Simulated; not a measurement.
Q: Isoelectronic series with 50 electrons, each ion in its NIST ground configuration. Calculated with a radial shooting solver on a logarithmic mesh with Libxc functionals: Dirac Kohn-Sham, PBE, spin-unpolarised, spherical densities, point nucleus; open shells are shared between the two j in proportion to 2j + 1. Total energies (hartree) and mean radii <r> (bohr):

ion    configuration  E (hartree)   4f7/2   4f5/2   4d5/2
Es49+  [Kr] 4d10 4f4  -32420.3772  0.2731  0.2693  0.2962
Md51+  [Kr] 4d10 4f4  -34096.5058  0.2648  0.2609  0.2877
No52+  [Kr] 4d10 4f4  -34958.5157  0.2608  0.2569  0.2836
Lr53+  [Kr] 4d10 4f4  -35837.0774  0.2569  0.2531  0.2797

Estimate the row of Fm50+ ([Kr] 4d10 4f4).

A: E (hartree) -33250.5994; 4f7/2 0.2689; 4f5/2 0.2651; 4d5/2 0.2919.

Cost: 5 timed runs behind this took 0.18 to 0.19 s of wall time each (median 0.18 s), on one thread (processor not recorded).
